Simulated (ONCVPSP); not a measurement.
Nd (Z = 60): ONCV pseudisation with PBE, scalar-relativistic reference atom.

Input for ONCVPSP 4.0.1:

```
# ATOM AND REFERENCE CONFIGURATION
# atsym  z   nc   nv     iexc    psfile
  Nd 60.00    9    5        4      upf
#
#   n    l    f
    1    0    2.00
    2    0    2.00
    2    1    6.00
    3    0    2.00
    3    1    6.00
    3    2   10.00
    4    0    2.00
    4    1    6.00
    4    2   10.00
    4    3    4.00
    5    0    2.00
    5    1    6.00
    6    0    1.00
    6    1    1.00
#
# PSEUDOPOTENTIAL AND OPTIMIZATION
# lmax
    3
#
#   l,   rc,      ep,       ncon, nbas, qcut
    0    0.55    0.00    4    7   27.60
    1    2.80    0.00    4    9    5.30
    2    3.05    0.39    4    7    3.20
    3    1.30    0.00    4    9   15.00
#
# LOCAL POTENTIAL
# lloc, lpopt,  rc(5),   dvloc0
    4    3    0.55    0.00
#
# VANDERBILT-KLEINMAN-BYLANDER PROJECTORs
# l, nproj, debl
    0    3    3.50
    1    2    0.80
    2    2    0.30
    3    2    1.70
#
# MODEL CORE CHARGE
# icmod, fcfact, rcfact
    0    0.00    0.00
#
# LOG DERIVATIVE ANALYSIS
# epsh1, epsh2, depsh
   -3.00    5.00    0.02
#
# OUTPUT GRID
# rlmax, drl
    6.00    0.01
#
# TEST CONFIGURATIONS
# ncnf
    4
# nvcnf
#   n    l    f
    5
    4    3    4.00
    5    0    2.00
    5    1    6.00
    6    0    2.00
    6    1    0.00
#
    5
    4    3    4.00
    5    0    2.00
    5    1    6.00
    6    0    1.00
    6    1    0.00
#
    5
    4    3    4.00
    5    0    2.00
    5    1    6.00
    6    0    0.00
    6    1    0.00
#
    5
    4    3    3.00
    5    0    2.00
    5    1    6.00
    6    0    0.00
    6    1    0.00
#
```

Command:

```bash
oncvpsp.x < Nd.dat > Nd.out
```

The program printed (shortened: citation, most of the input echo, consistency checks and plot data are left out):

```
ONCVPSP  (Optimized Norm-Conservinng Vanderbilt PSeudopotential)
scalar-relativistic version 4.0.1

#   n    l    f        energy (Ha)
    1    0    2.00    -1.5951033E+03
    2    0    2.00    -2.5803235E+02
    2    1    6.00    -2.3065813E+02
    3    0    2.00    -5.6014307E+01
    3    1    6.00    -4.7382573E+01
    3    2   10.00    -3.5413226E+01
    4    0    2.00    -1.1173663E+01
    4    1    6.00    -8.3472665E+00
    4    2   10.00    -4.3309114E+00
    4    3    4.00    -1.0778409E-01
    5    0    2.00    -1.5323058E+00
    5    1    6.00    -8.5655111E-01
    6    0    1.00    -1.5305439E-01
    6    1    1.00    -6.5412270E-02

Reference configufation results
  iterations    37
  all-electron total energy (Ha)   -9.62389891D+03

Begin loop to  construct optimized pseudo wave functions
and semi-local pseudopoentials for all angular momenta

   Wellstate for l =  0  n =  7
     eigenvalue =   3.3469
     asymptotic potential =   3.8469
     half-point radius =  2.4426

Calculating optimized projector #   1

 for l=   0

    Fraction of norm inside rc  0.058016
    Optimizing pswf for qcut=  27.58 a_B^-1,  ecut= 380.20 Ha
    Residual kinetic energy error=  8.23D-08 Ha
 ERROR pspot:  first pseudo wave function has node,          program will stop
 ERROR pspot: try changing psp parameters for this l
```

The run stopped because the optimised pseudo-wave of the first projector has a node, so the radial equation cannot be inverted for a potential.

The run took about 0.58 s on one core of a shared server CPU.
